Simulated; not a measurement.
`[BH2][GeH2][SiH2][SiH3]` + `CB1CN1` → `CB1CN1[SiH3]` + `[BH2][GeH2][SiH3]`  (cleavage of the Si–Si bond)

Program: an electronic-structure code. Geometries: PBE0-D4/def2-TZVP. ΔE: electronic, gas phase. CCSD(T)/CBS adds triple-zeta CCSD(T) − MP2 to the extrapolated MP2 energy (def2 sets, frozen cores). Functionals use def2-TZVPP. For Ge outer-core shells are correlated without core-valence functions, which leaves a few kJ/mol of doubt a bond. Scalar relativity is left out up to krypton. One conformer a species, not always the lowest.

| level | ΔE (kcal/mol) | difference from CCSD(T)/CBS |
| --- | --- | --- |
| PBE-D4 | -10.4 | 5.0 |
| B2PLYP | -16.6 | -1.2 |
| PBE0 | -11.9 | 3.5 |
| HF/def2-TZVPP | -21.0 | -5.6 |
| MP2/def2-TZVPP | -17.2 | -1.8 |
| SCS-MP2/def2-TZVPP | -18.2 | -2.8 |
| CCSD/def2-TZVPP | -16.1 | -0.7 |
| HF/def2-QZVPP | -21.4 | -6.0 |
| MP2/def2-QZVPP | -17.2 | -1.8 |
| HF/CBS(def2) | -21.4 | -6.0 |
| CCSD(T)/CBS | -15.4 | 0 |

Largest T1 diagnostic among the species: 0.013.

In def2-TZVPP, CCSD(T) changes the Hartree–Fock value by +5.5 kcal/mol (the triples alone add +0.6 kcal/mol) and MP2 changes it by +3.8 kcal/mol. From PBE to PBE0 (25 % exact exchange), in def2-TZVPP and without D4, ΔE moves by −1.3 kcal/mol.

CCSD(T)/CBS has its own doubt, a few kJ/mol and more with outer-core shells, so smaller differences from it don't rank the levels.

Wall times of runs on species here (10 to 13 atoms): PBE-D4/def2-TZVPP single point (4 runs), 2.3 to 3.7 s each on 2 to 4 threads; PBE0-D4/def2-TZVP vibrational analysis (2 runs), 2 to 3 min each on 2 threads. They ran on various Arm Neoverse and Intel Xeon processors. The hosts were shared, so the times are rough. The program was a development build.
